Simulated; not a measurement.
System: [diamino(methyl)germyl]methane, C₂H₁₀GeN₂ (charge 0, singlet). SMILES: [CH3][Ge]([CH3])([NH2])[NH2]

Atoms: C1, Ge2, C3, N4, N5, H6, H7, H8, H9, H10, H11, H12, H13, H14, H15. Bonds: C1-Ge2, C1-H6, C1-H7, C1-H8, Ge2-C3, Ge2-N4, Ge2-N5, C3-H9, C3-H10, C3-H11, N4-H12, N4-H13, N5-H14, N5-H15.

Optimised bond lengths (Å) and angles (degrees) at several levels: B3LYP-D3(BJ)/def2-TZVP with the program; PBE0/def2-TZVP with the program; wB97X-V/def2-TZVP with the program.

```csv
coordinate,B3LYP-D3(BJ)/def2-TZVP,PBE0/def2-TZVP,wB97X-V/def2-TZVP
C1-Ge2,1.955,1.945,[?]
C1-H6,1.090,1.091,[?]
C1-H7,1.091,1.092,[?]
Ge2-C3,1.965,1.956,[?]
Ge2-N4,1.850,1.841,[?]
Ge2-N5,1.862,1.852,[?]
N4-H12,1.012,1.011,1.012
N4-H13,1.011,1.010,1.011
Ge2-C1-H6,110.0,110.1,[?]
Ge2-C1-H7,110.9,111.1,111.1
```

Question: What belongs in the gaps?

Answer: 
- C1-Ge2, wB97X-V/def2-TZVP: 1.944
- C1-H6, wB97X-V/def2-TZVP: 1.092
- C1-H7, wB97X-V/def2-TZVP: 1.094
- Ge2-C3, wB97X-V/def2-TZVP: 1.953
- Ge2-N4, wB97X-V/def2-TZVP: 1.839
- Ge2-N5, wB97X-V/def2-TZVP: 1.850
- Ge2-C1-H6, wB97X-V/def2-TZVP: 110.2
